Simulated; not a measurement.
Results of a calculation; reference values are marked as such.
These are the eigenvalues of the occupied orbitals of an atom or ion with whole-number occupations (hartree). Level of theory: scalar-relativistic Kohn-Sham, LDA (Slater exchange, Perdew-Wang correlation), spin-polarised, spherical densities, point nucleus (a radial shooting solver on a logarithmic mesh with Libxc functionals).

| orbital | eigenvalue |
|---|---|
| 1s up | -5526.640 |
| 1s down | -5526.639 |
| 2s up | -1077.380 |
| 2s down | -1077.378 |
| 2p up | -855.1934 |
| 2p down | -855.1916 |
| 3s up | -281.1144 |
| 3s down | -281.1020 |
| 3p up | -220.9513 |
| 3p down | -220.9382 |
| 3d up | -177.5077 |
| 3d down | -177.4966 |
| 4s up | -76.21136 |
| 4s down | -76.20160 |
| 4p up | -56.68291 |
| 4p down | -56.67374 |
| 4d up | -40.13946 |
| 4d down | -40.12933 |
| 4f up | -23.61533 |
| 4f down | -23.60187 |
| 5s up | -18.27877 |
| 5s down | -18.24182 |
| 5p up | -11.95876 |
| 5p down | -11.91431 |
| 5d up | -6.21896 |
| 5d down | -6.16976 |
| 6s up | -3.07718 |
| 6s down | -3.02953 |
| 6p up | -1.57696 |
| 6p down | -1.53060 |
| 5f up | -0.98169 |
| 5f down | -0.93061 |
| 7s up | -0.51870 |
| 6d up | -0.43177 |
| 7p up | -0.28356 |

Which element is it, and in what charge state? The configuration may be excited. Open shells, if any, are filled with parallel spins first.

Answer. Z = 102, nobelium, charge +1: No+ in [Rn] 5f12 6d1 7s1 7p1. The list shows which subshells hold electrons but not how many an open one holds; the 1s level, -5526.6 hartree, gives Z - s = 105.1 by -(Z - s)^2/2, which with screening and relativity narrows Z to a few neighbours, and the depths of the outer levels then fix element, charge and occupations together.

The calculation behind this needed 0.43 s of wall time on one thread (processor not recorded).
